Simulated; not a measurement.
System: SeO$_{2}$, charge 1, doublet. SeO2+ (parent SMILES O=[Se]=O, doublet).
B3LYP-D3(BJ)/def2-TZVP minimum from the program:
```
Se
O 1 1.5820
O 1 1.7306 2 104.39
```
Charge +1, spin multiplicity 2.

Total energies in cc-pVTZ, 17 correlated electrons, 16 frozen orbitals. Open shells are spin-unrestricted; no spin-orbit coupling. Cores are frozen in correlated methods (noble-gas shells, and filled d and f shells in the p block). No relativity. The determinant of O2Se+ (parent SMILES O=[Se]=O, doublet) is a saddle point of the SCF energy; a lower one exists, which strains HF and MP2. The spin of O2Se+ (parent SMILES O=[Se]=O, doublet) was assumed. The lowest SCF solution found, at -2549.2200 Eh, is strongly spin-contaminated (⟨S²⟩ 1.35) and gives a higher CCSD(T) energy, -2549.8089 Eh, than the determinant used here.

```
method    program  energy (Eh)  minus CCSDT(Q) (mEh)
--------  -------  -----------  --------------------
HF        unnamed  -2549.19644                635.61
MP2       unnamed  -2549.78811                 43.95
CCSD      unnamed  -2549.79207                 39.98
CCSD(T)   unnamed  -2549.82574                  6.31
CCSDT(Q)  unnamed  -2549.83205                  0.00
```

Rough core times of the program's runs on a shared machine: CCSD(T) 10 min, CCSDT(Q) 50 min.
